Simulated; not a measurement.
Results of a calculation; reference values are marked as such.
All-electron atom: La III in [Xe] 5d1.

Code: a radial shooting solver on a logarithmic mesh with Libxc functionals. Model: Dirac Kohn-Sham, BLYP, spin-unpolarised, spherical densities, point nucleus; open shells fill j = l - 1/2 first.

Energy parts (hartree):
| part | energy |
|---|---|
| total | -8497.6294 |
| kinetic | 9094.9741 |
| electron-nucleus | -20648.4146 |
| Hartree | 3260.1412 |
| exchange-correlation | -204.3300 |

Orbitals (lengths in bohr, moments of r in powers of bohr; r(max) is where P^2 peaks; r(90%) holds 90 % of the orbital's charge):
orbital  occ.  eigenvalue (hartree)      <r^2>  r(90%)      <r^4>   r(max)  small-component weight
1s1/2       2             -1423.581  0.0008536  0.0452  1.917e-06  0.01607                4.44e-02
2s1/2       2             -226.9162    0.01356   0.166  0.0003176  0.09108                9.62e-03
2p1/2       2             -214.0398   0.009958   0.148  0.0002004  0.06949                9.65e-03
2p3/2       4             -198.8508    0.01122   0.156  0.0002479  0.07465                9.09e-03
3s1/2       2             -48.88824    0.09287   0.419    0.01309   0.2606                2.93e-03
3p1/2       2             -43.46011    0.08771   0.413    0.01224   0.2472                2.87e-03
3p3/2       4             -40.50058    0.09535   0.430    0.01438   0.2585                2.71e-03
3d3/2       4             -30.99036    0.07847   0.404    0.01114   0.2082                2.59e-03
3d5/2       6             -30.35711    0.08064   0.409    0.01171   0.2114                2.55e-03
4s1/2       2             -10.23415     0.4829   0.940     0.3395   0.6085                8.97e-04
4p1/2       2              -8.23753     0.5176   0.982     0.4012   0.6190                8.32e-04
4p3/2       4              -7.60669     0.5598    1.02     0.4690   0.6431                7.82e-04
4d3/2       4              -4.33405     0.6738    1.15     0.7400   0.6672                6.40e-04
4d5/2       6              -4.22458     0.6909    1.16     0.7780   0.6752                6.27e-04
5s1/2       2              -1.88402      2.706    2.23      10.73    1.407                2.01e-04
5p1/2       2              -1.33898      3.416    2.53      17.68    1.538                1.61e-04
5p3/2       4              -1.24495      3.727    2.64      21.06    1.604                1.49e-04
5d3/2       1              -0.54080      7.799    3.94      101.0    2.135                7.29e-05
5d5/2       0              -0.53209      8.016    3.99      106.6    2.166                7.09e-05

The highest occupied level is 5d3/2 at -14.716 eV. For comparison, the ionisation energy in NIST's Atomic Spectra Database is 19.177 eV (measured). In exact Kohn-Sham theory the highest level is minus the ionisation energy, but local and semilocal functionals leave it too shallow, through self-interaction and a potential that decays too fast; potentials with the right tail come closer. Summed over all electrons, <r^2> = 47.67 bohr^2, which gives a Langevin (diamagnetic) susceptibility term of -37.8 x 10^-6 cm^3/mol. The density falls to 0.001 e/bohr^3 at r = 3.94 bohr.

Beside tabulated values, note that spin-unpolarised runs miss the spin-polarisation part of the exchange energy of open shells.

The calculation behind this took 0.15 s (wall time) on one thread (processor not recorded).
